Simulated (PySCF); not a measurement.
H$_{3}$BF$_{3}$N, charge -1, doublet, at the geometry of the source list (a state made from the parent by changing its charge; the spin is typed, not shown lowest) (in this run its highest filled SCF level lies above zero, so its values depend strongly on the basis, on diffuse functions most of all); M06/def2-SVP (PySCF).

Starting point, a job that works:

Input for PySCF:
```python
from pyscf import gto, scf, dft

mol = gto.Mole()
mol.atom = '''
B 
F  1 1.349655
F  1 1.349692 2 114.274042
F  1 1.349751 2 114.272922 3 134.265386
N  1 1.728062 2 104.093745 3 -112.865403
H  5 1.016311 1 108.285739 2 -130.067248
H  5 1.016333 6 110.632887 1 118.523922
H  5 1.016351 6 110.632082 7 122.955138
'''
mol.basis = 'def2-svp'
mol.charge = -1
mol.spin = 1
mol.verbose = 4
mol.build()

mf = dft.UKS(mol)
mf.xc = 'm06'
mf.kernel()
```

It converges to -380.62712 Eh.

Edit:
```diff
-mf = dft.UKS(mol)
+mf = dft.RKS(mol)
 mf.xc = 'm06'
```

Q: What happens when this is run?

A: A restricted method was typed for an open shell. The run ends without an error, but with the result of another method (restricted open-shell): -380.62686 Eh against -380.62712 Eh for the correct input (0.165 kcal/mol).

Edit:
```diff
 mf.xc = 'm06'
+mf.max_cycle = 3
 mf.kernel()
```

Q: Predict the outcome of the edited job.

A: max_cycle is too small for the SCF. The run doesn't converge: `SCF not converged.`.

Edit:
```diff
 N  1 1.728062 2 104.093745 3 -112.865403
-H  5 1.016311 1 108.285739 2 -130.067248
+H  8 1.016311 1 108.285739 2 -130.067248
 H  5 1.016333 6 110.632887 1 118.523922
```

Q: What happens when this is run?

A: Row 6 of the Z-matrix refers to an atom that comes later. The program stops before any SCF cycle: `IndexError: list index out of range`.

Edit:
```diff
 mf = dft.UKS(mol)
-mf.xc = 'm06'
+mf.xc = 'm6'
 mf.kernel()
```

Q: What happens when this is run?

A: The functional is misspelt as m6. The program stops before any SCF cycle: `KeyError: "LibXCFunctional: name 'M6' not found."`.
